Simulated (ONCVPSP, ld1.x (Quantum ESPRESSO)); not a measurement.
## Pseudopotentials across the periodic table

Generated with ld1.x 7.5 (TM, RRKJ, ultrasoft, PAW), atompaw 4.2 or ONCVPSP 4.0.1. The cutoff is in Ry: for ld1.x and atompaw files where the sum of valence levels is converged to 10 mRy in a Bessel basis, for ONCV files where the hardest occupied wave has 1 mHa per electron of residual kinetic energy. The error is the largest all-electron minus pseudo excitation energy over each file’s own four to seven test configurations (ionisations up to +4, promotions, holes and added fractions of an electron), all of which were solved. The labels leave out finer settings (local radius, basis sizes, second energies), which also bear on the numbers. Spin-polarised tests are not counted. The rows are a selection from randomly drawn settings: files with unsolved tests, undetermined cutoffs or missed reference levels are left out.

A true bound ghost makes a file unfit for plane-wave use even where its test errors are small: the radial tests pick states by their node count and pass the ghost by.

| element | potential | cutoff (Ry) | largest error (meV) | bound ghosts |
| --- | --- | --- | --- | --- |
| Be | PAW, PBE, scalar-relativistic, rc 2.15/3.00/2.35 (spd), local smoothed, core correction yes, reference 2s2 2p0 | 6 | +4.7 | none |
| Si | ONCV, PBE, non-relativistic, rc 1.05/0.85 (sp), local smoothed, core correction yes, reference 2s2 2p6 3s2 3p0.5, qcut 12.8/20, projectors 2/2 | 275 | +0.9 | none |
| Lu | ONCV, PBE, scalar-relativistic, rc 1.70/1.25/3.05/0.80 (spdf), local smoothed, core correction no, reference 4f14 5s2 5p6 5d1 6s1, qcut 9.1/7.5/4.4/23.2, projectors 2/2/3/2 | 428 | +43 | s, p, d |
| Ta | ONCV, Wu-Cohen, scalar-relativistic, rc 2.85/1.95/2.20 (spd), local smoothed, core correction yes, reference 5p6 5d3 6s1 6p1, qcut 2.3/4.4/8, projectors 2/2/2 | 29 | -28 | none |
| Pb | ONCV, PBE, scalar-relativistic, rc 1.85/1.85/2.00 (spd), local s, core correction no, reference 5p6 5d10 6s2 6p1.5, qcut 3.2/8/8.1, projectors 0/2/2 | 46 | -54 | none |
| Cm | ONCV, PBE, scalar-relativistic, rc 2.50/2.40/3.85/1.30 (spdf), local smoothed, core correction no, reference 5f6 6s2 6p6 6d2 7s2, qcut 4.6/6.7/3.2/12.4, projectors 2/2/1/1 | 123 | -329 | s |

**Question.** Fill in the row for Pb: ONCV, LDA (Perdew-Zunger), scalar-relativistic, rc 1.15/1.55/2.00 (spd), local smoothed, core correction yes, reference 5s2 5p6 5d10 6s2 6p2, qcut 9.5/8.7/8.5, projectors 2/2/3.

**Answer.** cutoff 75 Ry, largest error -24 meV, bound ghosts: none.

**Question.** Fill in the row for As: ONCV, LDA (Perdew-Zunger), scalar-relativistic, rc 0.95/0.95/1.00 (spd), local smoothed, core correction no, reference 3s2 3p6 3d10 4s2 4p3, qcut 16.4/16.8/17.5, projectors 2/2/2.

**Answer.** cutoff 229 Ry, largest error -8.0 meV, bound ghosts: none.

Run times: 8 timed runs behind this took 1.8 to 8.8 s of wall time each (median 4.4 s), on one thread (processor not recorded).
